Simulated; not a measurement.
```yaml
crystal:
  periodic: [false, false, false]
  atoms:
    - {symbol: Ni, position_ang: [0.624298, 0.626061, -0.032790]}
    - {symbol: C, position_ang: [2.541435, 0.718851, -0.216303]}
    - {symbol: H, position_ang: [2.984635, 0.863869, 0.787451]}
    - {symbol: H, position_ang: [2.879998, 1.554536, -0.850765]}
    - {symbol: H, position_ang: [2.941888, -0.222876, -0.634668]}
    - {symbol: C, position_ang: [0.683418, 2.552476, 0.036843]}
    - {symbol: H, position_ang: [1.606652, 2.965204, 0.473410]}
    - {symbol: H, position_ang: [-0.179738, 2.942327, 0.606999]}
    - {symbol: H, position_ang: [0.604824, 2.931139, -1.000585]}
    - {symbol: N, position_ang: [-1.219406, 0.669048, 0.064040]}
    - {symbol: C, position_ang: [-2.382389, 0.751657, 0.079758]}
    - {symbol: C, position_ang: [-3.824670, 0.888136, 0.084607]}
    - {symbol: H, position_ang: [-4.309651, -0.098943, 0.034157]}
    - {symbol: H, position_ang: [-4.155982, 1.484029, -0.780745]}
    - {symbol: H, position_ang: [-4.160710, 1.395207, 1.002917]}
    - {symbol: N, position_ang: [0.688320, -1.218328, -0.033379]}
    - {symbol: C, position_ang: [0.784547, -2.379617, 0.009487]}
    - {symbol: C, position_ang: [0.940267, -3.818335, 0.078367]}
    - {symbol: H, position_ang: [-0.039860, -4.313131, 0.159495]}
    - {symbol: H, position_ang: [1.545113, -4.096806, 0.956105]}
    - {symbol: H, position_ang: [1.447013, -4.194482, -0.824401]}
basis:
  gaussian: {orbitals: def2-mTZVPP, nuclear_model: gaussian}
magnetization: {spin_polarized: true, initial_magnetization: 0}
hamiltonian: {xc: {name: wB97}}
scf: {omitted_lower_state_checks: [starts]}
output: {forces: true}
```

```sh
$ dft run in.yaml --threads 4 --pin off --events-out ev --progress --plain --max-ram 9574MiB
```

Output, abridged:

```
Functional definition: wB97
2472 factors; their error is unknown
759 factors; integrals over basis functions are off by at most 2.7e-5 eV
mean field evaluation 1: about -50425.3139 eV, gradient 8.1e1 eV
mean field evaluation 2: about -49643.6611 eV, gradient 3.8e2 eV
mean field evaluation 4: about -50439.2408 eV, gradient 4.5e1 eV
mean field evaluation 8: about -50445.0708 eV, gradient 2.9e-1 eV
mean field evaluation 16: about -50445.0289 eV, gradient 6.5e-3 eV
mean field -50445.02894376 eV, -1853.8206208144 hartree, gradient 7.9e-5 eV, S^2 0.000000; 0 other end points of the search recorded, 0 dependent functions left out
reference -50445.02892845 eV, -1853.8206202518 hartree; 45, 45 occupied and 210, 210 virtual orbitals, 2472 factors
Total energy: -50445.02892845 eV, -1853.8206202518 hartree
Atom 0 at     0.624298     0.626061    -0.032790 Å, force     0.996208     1.011333    -0.054236 eV/Å
Atom 1 at     2.541435     0.718851    -0.216303 Å, force     0.213718     0.028766     0.031655 eV/Å
Atom 2 at     2.984635     0.863869     0.787451 Å, force    -0.095290    -0.048403    -0.266295 eV/Å
Atom 3 at     2.879998     1.554536    -0.850765 Å, force    -0.078019    -0.235176     0.153430 eV/Å
Atom 4 at     2.941888    -0.222876    -0.634668 Å, force    -0.025308     0.231623     0.095017 eV/Å
Atom 5 at     0.683418     2.552476     0.036843 Å, force     0.001245     0.188340    -0.049463 eV/Å
Atom 6 at     1.606652     2.965204     0.473410 Å, force    -0.249624    -0.090426    -0.096393 eV/Å
Atom 7 at    -0.179738     2.942327     0.606999 Å, force     0.207106    -0.021312    -0.131373 eV/Å
Atom 8 at     0.604824     2.931139    -1.000585 Å, force     0.012490    -0.068682     0.263347 eV/Å
Atom 9 at    -1.219406     0.669048     0.064040 Å, force    -3.356753     0.189278     0.098705 eV/Å
Atom 10 at    -2.382389     0.751657     0.079758 Å, force     2.565488    -0.136342    -0.051114 eV/Å
Atom 11 at    -3.824670     0.888136     0.084607 Å, force    -0.781292     0.066213     0.016136 eV/Å
Atom 12 at    -4.309651    -0.098943     0.034157 Å, force     0.188962     0.245249     0.013193 eV/Å
Atom 13 at    -4.155982     1.484029    -0.780745 Å, force     0.169782    -0.164973     0.231963 eV/Å
Atom 14 at    -4.160710     1.395207     1.002917 Å, force     0.166501    -0.139897    -0.243045 eV/Å
Atom 15 at     0.688320    -1.218328    -0.033379 Å, force     0.221309    -3.363441     0.071964 eV/Å
Atom 16 at     0.784547    -2.379617     0.009487 Å, force    -0.164907     2.564313    -0.074094 eV/Å
Atom 17 at     0.940267    -3.818335     0.078367 Å, force     0.075857    -0.779854     0.020951 eV/Å
Atom 18 at    -0.039860    -4.313131     0.159495 Å, force     0.242290     0.191095    -0.024448 eV/Å
Atom 19 at     1.545113    -4.096806     0.956105 Å, force    -0.169377     0.156865    -0.240177 eV/Å
Atom 20 at     1.447013    -4.194482    -0.824401 Å, force    -0.140385     0.175432     0.234275 eV/Å
Dipole moment:    -1.394466    -1.408128     0.076625 e Å
Checks for a lower state left out: starts
```

It took 20 s on 4 threads of AMD EPYC 7R13 on a shared host, peak host memory 1.2 GiB.
